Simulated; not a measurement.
Reaction (redistribution): `B[N](C)[ZnH]` + `C#CB[SiH2]C` → `C#C[BH][ZnH]` + `BN(C)[SiH2]C`

Isolated molecules relaxed with PBE0-D4/def2-TZVP; ΔE leaves out vibrations. CBS: MP2 limit from def2 TZ/QZ plus the TZ coupled-cluster correction, frozen cores. DFT in def2-TZVPP. B3LYP here is the variant with VWN-RPA as its local correlation; programs differ in this. Scalar relativity is left out up to krypton. Each species was taken in one conformer, which may not be the lowest.

CCSD(T)/CBS gives -4.5 kcal/mol.

Q: Another level gave -6.6 kcal/mol. Which?
A. CCSD(T)/def2-TZVPP
B. PBE/def2-TZVPP
C. B3LYP-D4/def2-TZVPP
D. HF/def2-TZVPP

A: D. HF/def2-TZVPP -6.6, PBE -2.6, CCSD(T)/def2-TZVPP -3.8, B3LYP-D4 -5.3 kcal/mol.

Largest T1 diagnostic among the species: 0.016.

In def2-TZVPP, CCSD(T) changes the Hartree–Fock value by +2.8 kcal/mol (the triples alone add +0.4 kcal/mol) and MP2 changes it by +2.6 kcal/mol. From PBE to PBE0 (25 % exact exchange), in def2-TZVPP and without D4, ΔE moves by −1.1 kcal/mol.

CCSD(T)/CBS has its own doubt, a few kJ/mol, so smaller differences from it don't rank the levels.

Wall-clock times of runs on species here (7 to 15 atoms): PBE0-D4/def2-TZVPP single point (4 runs), 2.2 to 3.3 s each on 2 to 4 threads; CCSD(T)/def2-TZVPP single point (2 runs), 90 s to 13 min each on 4 threads. They ran on AMD EPYC 7B13 or Arm Neoverse V2. The hosts were shared, so the times are rough. The program was a development build.
